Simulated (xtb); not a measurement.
xtb input:

```bash
xtb mol.xyz --gfn 2 --ohess tight --chrg -1 --uhf 0
```
mol.xyz:
```
4

F      1.76281422    -0.62860970     0.04678344
S      0.21460670     0.41402721     0.02222014
F     -1.37918932     1.24366567     0.04337024
F     -0.62076176    -1.03539515    -0.15361212
```

### Question
Predict the final energy.

### Answer
-17.69960 Eh (GFN2-xTB).
